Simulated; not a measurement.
Reactions of `[SiH3][SbH][SiH3]`.

Program: an electronic-structure code. Geometries: PBE0-D4/def2-TZVP. ΔE: electronic, gas phase. CBS: MP2 limit from def2 TZ/QZ plus the TZ coupled-cluster correction, frozen cores. This one scheme is used for every species. Elements past krypton have def2 core potentials. For Sb, Se outer-core shells are correlated without core-valence functions, which leaves a few kJ/mol of doubt a bond. Scalar relativity is left out up to krypton. One conformer a species, not always the lowest.

```json
{"reaction": "`[SiH3][SbH][SiH3]` + `N[SiH](N)N` → `N[SiH](N)N[SiH3]` + `[SiH3][SbH2]`", "CCSD(T)/CBS(def2) (kJ/mol)": "-12"}
{"reaction": "`[SiH3][SbH][SiH3]` + `N=CS` → `[SiH3]/N=C\\S` + `[SiH3][SbH2]`", "CCSD(T)/CBS(def2) (kJ/mol)": "6"}
{"reaction": "`[SiH3][SbH][SiH3]` + `N[SiH](O)Cl` → `N[SiH](Cl)O[SiH3]` + `[SiH3][SbH2]`", "CCSD(T)/CBS(def2) (kJ/mol)": "-59"}
{"reaction": "`[SiH3][SbH][SiH3]` + `N[SiH](Cl)Cl` → `[SiH3]N[SiH](Cl)Cl` + `[SiH3][SbH2]`", "CCSD(T)/CBS(def2) (kJ/mol)": "?"}
{"reaction": "`[SiH3][SbH][SiH3]` → `[SiH3][SbH2]` + `[SiH2]`", "CCSD(T)/CBS(def2) (kJ/mol)": "279"}
{"reaction": "`[SiH3][SbH][SiH3]` + `C[O][Al]([OH])[F]` → `[OH][Al]([F])[O][SiH3]` + `[CH3][SbH][SiH3]`", "CCSD(T)/CBS(def2) (kJ/mol)": "-145"}
{"reaction": "`[SiH3][SbH][SiH3]` + `OB(O)O` → `OB(O)O[SiH3]` + `[SiH3][SbH2]`", "CCSD(T)/CBS(def2) (kJ/mol)": "-45"}
{"reaction": "`[SiH3][SbH][SiH3]` + CH₃OH → `C[O][SbH][SiH3]` + SiH₄", "CCSD(T)/CBS(def2) (kJ/mol)": "?"}
{"reaction": "`[SiH3][SbH][SiH3]` + `NB[SeH]` → `[SiH3]NB[SeH]` + `[SiH3][SbH2]`", "CCSD(T)/CBS(def2) (kJ/mol)": "0"}
{"reaction": "`[SiH3][SbH][SiH3]` + NH₃ → `[NH2][SbH][SiH3]` + SiH₄", "CCSD(T)/CBS(def2) (kJ/mol)": "?"}
```

Fill in the missing values. (An estimate is asked.)

The calculation gave: `[SiH3][SbH][SiH3]` + `N[SiH](Cl)Cl` → `[SiH3]N[SiH](Cl)Cl` + `[SiH3][SbH2]`: -10.9 kJ/mol; `[SiH3][SbH][SiH3]` + CH₃OH → `C[O][SbH][SiH3]` + SiH₄: +51.6 kJ/mol; `[SiH3][SbH][SiH3]` + NH₃ → `[NH2][SbH][SiH3]` + SiH₄: +72.9 kJ/mol.

Largest T1 diagnostic: 0.015, for `[SiH3]/N=C\S`.

Wall-clock times of runs on species here (3 to 14 atoms): PBE0-D4/def2-TZVP relaxation (23 runs), 1.3 to 68 s each on 2 to 4 threads, plus one NVIDIA H100 GPU for one of the runs; PBE0-D4/def2-TZVP vibrational analysis (19 runs), 0.9 s to 4.4 min each on 2 to 4 threads, plus one NVIDIA H100 GPU for one of the runs. They ran on various AMD EPYC, Arm Neoverse and Intel Xeon processors (where recorded). Some hosts and some GPUs were shared with other jobs. The program was a development build.
